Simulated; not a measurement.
PBE against PBE0 for TiCl3. Each level is taken at its own relaxed geometries (where no basis is named, def2-TZVP; DFT functionals carry a dispersion term only where D3 is named).

The structure compared is the lowest at PBE0 among those that both levels reach and that pass the checks made (modes over 15 cm⁻¹, clear bonding, no singlet with degenerate open orbitals and, where defined, T1 under 0.022 for singlets or 0.03 for open shells and <S²> within 0.1 of the pure value). Its geometry at PBE:

```xyz
4

Ti    -0.0003    -0.0004    -0.0003
Cl     2.1379    -0.2610    -0.4297
Cl    -0.9021    -1.0042     1.7327
Cl    -1.2356     1.2655    -1.3026
```
Charge 0, spin multiplicity 2.

| quantity | PBE | r2SCAN | B3LYP (VWN5) | PBE0 |
|---|---|---|---|---|
| mean Cl–Ti bond of the doublet (Å) | 2.196 | 2.192 | 2.206 | … |
| highest mode of the doublet (cm⁻¹) | 492 | 504 | 493 | … |
| harmonic zero-point energy of the doublet (kcal/mol) | 2.30 | 2.36 | 2.33 | … |

### Question
Estimate the withheld PBE0 values from the levels shown.

### Answer

- mean Cl–Ti bond of the doublet (Å), PBE0: 2.190
- highest mode of the doublet (cm⁻¹), PBE0: 504
- harmonic zero-point energy of the doublet (kcal/mol), PBE0: 2.37

PBE − PBE0: mean Cl–Ti bond of the doublet (Å) +0.006; highest mode of the doublet (cm⁻¹) -12; harmonic zero-point energy of the doublet (kcal/mol) -0.07.

Open shells are unrestricted. Only some starts were tried; other isomers or loose complexes may lie lower. Multiplicity 4 is left out (borderline bonding at PBE0). Modes are matched by rank, not by symmetry. The multiplicity alone is fixed; the levels may sit in different spatial states. 

PBE0 is itself an approximate functional, so these are differences between two approximations. Differences are taken before rounding.
Like structures have the same bonds, angles within 12° and torsions within 30°; open shells and d-metal species must also agree within 0.045 Å and 12 % in the top mode, and such a diatomic may not be both longer by over 0.015 Å and stiffer by over 3 % at one level, to screen out the grossest mismatches of electronic state.
Bonds are judged by distance (1.2 times the sum of covalent radii, 1.32 for bridging hydrogen, 1.5 where pieces are held stiffly; atoms across a flat four-ring of two O, N, S or halogen bridges, and doubly bridged s-block atoms, are not joined).
